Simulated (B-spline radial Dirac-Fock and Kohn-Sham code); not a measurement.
## Magnetic form factor of the 5d shell of Cm²⁷⁺

System: Cm²⁷⁺, configuration [Xe] 4f14 5d1.

These are calculated numbers from a radial B-spline solver; the model is configuration-average Dirac-Fock orbitals. ⟨j_K⟩ is the integral of the 5d radial density with the spherical Bessel function j_K(4πsr), s = sin θ/λ.

```
s (Å⁻¹)     ⟨j0⟩     ⟨j2⟩    ⟨j4⟩
      0   1.0000   0.0000  0.0000
   0.05   0.9900   0.0040  0.0000
    0.1   0.9606   0.0156  0.0001
   0.15   0.9132   0.0342  0.0004
    0.2   0.8501   0.0583  0.0013
   0.25   0.7742   0.0863  0.0029
    0.3   0.6890   0.1163  0.0058
   0.35   0.5982   0.1465  0.0101
    0.4   0.5054   0.1750  0.0160
   0.45   0.4141   0.2000  0.0236
    0.5   0.3274   0.2202  0.0329
    0.6   0.1771   0.2429  0.0556
    0.7   0.0672   0.2401  0.0811
    0.8   0.0003   0.2151  0.1052
    0.9  -0.0289   0.1749  0.1239
      1  -0.0302   0.1281  0.1344
    1.1  -0.0148   0.0826  0.1353
    1.2   0.0073   0.0441  0.1273
    1.4   0.0452  -0.0021  0.0928
    1.6   0.0573  -0.0107  0.0509
```

Radial moments of the shell: ⟨r²⟩ = 0.5433, ⟨r⁴⟩ = 0.4089, ⟨r⁶⟩ = 0.3904 in powers of bohr.
